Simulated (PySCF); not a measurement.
**Continuum solvent and chemical shifts**

Geometry:
```
atom   x (Å)   y (Å)   z (Å)
  C1   0.321  -1.317   0.063
  C2   1.308  -0.161   0.320
 Si3   0.571   1.422  -0.412
  N4  -1.121   1.016  -0.273
 Si5  -1.440  -0.634   0.198
  H6   0.443  -1.702  -0.965
  H7   0.497  -2.171   0.737
  H8   2.315  -0.380  -0.073
  H9   1.427   0.005   1.405
 H10   0.939   2.649   0.364
 H11   1.005   1.662  -1.828
 H12  -1.860   1.687  -0.447
 H13  -2.405  -1.324  -0.717
 H14  -2.002  -0.753   1.584
```

GIAO PBE0/pcSseg-1 in PySCF 2.14.0 with density-fitted response routines on one PBE0-D3(BJ)/def2-SVP conformer, non-relativistic, equivalent nuclei averaged. Solvents enter as an IEF-PCM continuum (methanol with ε = 32.6, water with ε = 78.4) around the gas-phase geometry. Shifts are referred to TMS computed in the same medium.

Gas phase, δ in ppm: C1/C2 6.0, Si3/Si5 -18.6, H10/H11/H13/H14 4.87, H6/H7/H8/H9 1.03, H12 -0.29. Dipole moment 0.09 D.

Problem. How does each δ change in the continuum?

Solution. 
| atoms | environment | Δδ, methanol | Δδ, water |
| --- | --- | --- | --- |
| C1/C2 | sp3 CH2 bonded to Si | +0.7 | +0.7 |
| Si3/Si5 | silicon bonded to C, N, 2 H, in a 5-membered ring | +0.2 | +0.2 |
| H10/H11/H13/H14 | hydrogen on a silicon bonded to C, N, in a 5-membered ring | -0.12 | -0.13 |
| H6/H7/H8/H9 | hydrogen on an sp3 CH2 bonded to Si | +0.08 | +0.08 |
| H12 | hydrogen on a nitrogen bonded to 2 Si, in a 5-membered ring | +0.62 | +0.63 |

Changes are relative to the gas phase. The dipole moment becomes 0.14 D in methanol, 0.15 D in water.

Problem. Which nuclei move most (in ppm), and what does the model miss?

Solution. C1/C2 (sp3 CH2 bonded to Si, +0.7 ppm) and H12 (hydrogen on a nitrogen bonded to 2 Si, in a 5-membered ring, +0.63 ppm) in water. A continuum only polarises the solute; specific hydrogen bonds, the anisotropy of aromatic solvents and changes of geometry or conformer are outside it.

Cost: 3 timed runs behind this (PBE0/pcSseg-1 NMR shielding; inputs of 14 atoms) needed 16 to 78 s of wall time each, on one thread (processor not recorded).
